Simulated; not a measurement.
`C[Si@H]1C[C@H]1F` and `B[Si@@H]1C[C@H]1F` differ in one atom or group (the configuration at a centre changes too).

PBE0-D4/def2-TZVP geometries, multiplicity 1.

| property | `C[Si@H]1C[C@H]1F` |
| --- | --- |
| HOMO energy (PBE0/def2-TZVPP) / eV | -6.80 |
| HOMO–LUMO gap (PBE/def2-TZVPP) / eV | 5.25 |
| size of the dipole moment (B3LYP/def2-TZVPP) / D | 1.85 |
| HOMO–LUMO gap (ωB97M-V/def2-TZVPP) / eV | 11.13 |
| LUMO energy (PBE0/def2-TZVPP) / eV | 0.52 |
| LUMO energy (B3LYP/def2-TZVPP) / eV | 0.27 |

**Question.** Give the same properties after the change, and the shifts. (Estimate.)

**Answer.** The calculation gave: 
```csv
property,`B[Si@@H]1C[C@H]1F`,shift
HOMO energy (PBE0/def2-TZVPP) / eV,-6.88,-0.08
HOMO–LUMO gap (PBE/def2-TZVPP) / eV,2.55,-2.70
size of the dipole moment (B3LYP/def2-TZVPP) / D,1.38,-0.47
HOMO–LUMO gap (ωB97M-V/def2-TZVPP) / eV,8.19,-2.94
LUMO energy (PBE0/def2-TZVPP) / eV,-2.55,-3.07
LUMO energy (B3LYP/def2-TZVPP) / eV,-2.73,-3.00
```

With PBE0 the HOMO falls by 0.08 eV and the LUMO falls by 3.07 eV, so the gap narrows by about 2.99 eV. PBE moves the HOMO by -0.33 eV and ωB97M-V by 0.12 eV. Dipoles are sizes alone; their direction can turn.

B3LYP here is the variant with VWN-RPA as its local correlation; programs differ in this.

Positive LUMOs are unbound, so they and the gaps depend on the basis.

Wall times of runs on species here (11 to 12 atoms): PBE0-D4/def2-TZVPP single point (2 runs), 2.5 to 2.7 s each; wB97M-V/def2-TZVPP single point (2 runs), 9.5 to 11 s each; PBE0-D4/def2-TZVP relaxation (2 runs), 28 to 36 s each. They ran on 4 threads of Arm Neoverse V1 or Arm Neoverse V2. The hosts were shared, and the program was a development build.
